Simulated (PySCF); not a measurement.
Input of a run (PBE0-D3(BJ)/def2-SVP geometry optimisation, gas phase (PySCF 2.14.0)), started from GFN2-xTB:
```
{"job": {"xc": "PBE0", "basis": "def2-SVP", "d3": "d3bj", "grid": 1, "shake": 0.01, "kind": "geom"}, "charge": 0, "multiplicity": 1}
C     -2.599760     0.034260    -0.047260
S     -1.677090    -0.960360     1.113100
C     -0.045600    -0.915100     0.307690
C      0.700860     0.431030     0.429450
Si     2.406490     0.403400    -0.347730
H     -2.260320     1.088110    -0.041030
H     -3.641890     0.031670     0.283760
H     -2.525880    -0.358860    -1.053900
H      0.537930    -1.684900     0.848310
H     -0.167540    -1.210500    -0.714310
H      0.054840     1.193340    -0.046370
H      0.733940     0.705180     1.494180
H      2.269240     0.075180    -1.766070
H      2.973810     1.746980    -0.185180
H      3.225640    -0.596810     0.351210
```

Output (energies in Eh, forces in Eh/bohr):
```
step   0  E = -807.30552860  max force = 0.031505
step   1  E = -807.30947890  max force = 0.008207
step   2  E = -807.30963075  max force = 0.001168
step   3  E = -807.30964174  max force = 0.000347
optimisation converged
```

Problem. Summarise the run.

Solution. The energy falls by 2.6 kcal/mol over 4 energy and gradient evaluations, the largest force component goes from 0.0315 to 3.5e-04 Eh/bohr, and the atoms move by 0.047 Å rms after alignment. Among the bonds, C3–H10 and Si5–H13 change most and about equally (+0.033 to +0.034 Å). Bonds longer at the end by more than 0.005 Å: 8 of 14; shorter: 2. Among the angles that change most is C3–C4–H11, from 106.5° to 110.7°. The energy never rose by more than 1e-6 Eh on the way. The first step brought 96 % of the lowering.

Problem. What are the final bond lengths?

Solution. C1–S2 1.803 Å, S2–C3 1.816 Å, C3–C4 1.522 Å, C4–Si5 1.889 Å, C1–H6 1.100 Å, C1–H7 1.099 Å, C1–H8 1.101 Å, C3–H9 1.102 Å, C3–H10 1.103 Å, C4–H11 1.104 Å, C4–H12 1.103 Å, Si5–H13 1.497 Å, Si5–H14 1.495 Å, Si5–H15 1.496 Å. Numbering counts from 1 in the input's order; the species is `CSCC[SiH3]`.

The run used 128 basis functions and 26 SCF cycles in all. Time: 40 s; peak memory 0.50 GiB. Hardware: an Intel Xeon Platinum 8488C with one thread, on a shared host.

Not checked by PBE0-D3(BJ)/def2-SVP frequencies. The numbers are those of one conformer.

Shape of the structure used: `[CH3:1][S:2][CH2:3][CH2:4][SiH3:5]`: C1–S2–C3–C4 69°, S2–C3–C4–Si5 177°.
